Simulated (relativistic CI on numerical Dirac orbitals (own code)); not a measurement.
## Radial parameters of Fr33+

These numbers are calculated, not measured: Dirac-Coulomb-Breit CI, orbitals from a KLI potential per configuration, QED by a radiative potential, unscaled Slater integrals (own radial code, finite nucleus).

Slater integrals F^k, G^k are unscaled and averaged over j, outside the closed core [Ar] 3d10 4p6 4d10; ζ comes from projecting the Hamiltonian with its Breit term on Σ l·s of the shell.

- 4s2 4f8: F^2(4f,4f) = 297990, F^4(4f,4f) = 194100, F^6(4f,4f) = 141890, ζ(4f) = 20710 cm⁻¹; <r>(4f) = 0.3513, <r^2>(4f) = 0.1416 (bohr units).
- 4s2 4f7 5s: F^2(4f,4f) = 300550, F^4(4f,4f) = 195880, F^6(4f,4f) = 143230, ζ(4f) = 21112, G^3(4f,5s) = 41107 cm⁻¹; <r>(4f) = 0.3488, <r^2>(4f) = 0.1395, <r>(5s) = 0.6301, <r^2>(5s) = 0.4427 (bohr units).
- 4s2 4f6 5s2: F^2(4f,4f) = 303290, F^4(4f,4f) = 197780, F^6(4f,4f) = 144660, ζ(4f) = 21519 cm⁻¹; <r>(4f) = 0.3462, <r^2>(4f) = 0.1373 (bohr units).

Averages of the first 6 configurations, taken without configuration mixing, which lowers the lowest level and can move excited configurations by several eV; other configurations of the list can lie among them:

```tsv
Configuration	Parity	States	Average energy above the lowest level (eV)
4s2 4f8	even	3003	35.7
4s2 4f7 5s	odd	6864	238.5
4s2 4f6 5s2	even	3003	454.1
4s 4f9	odd	4004	942.5
4f10	even	1001	1852.4
4f9 5s	odd	4004	2057.0
```

Time and hardware: the run behind this took 0.74 s of wall time on one thread (processor not recorded).
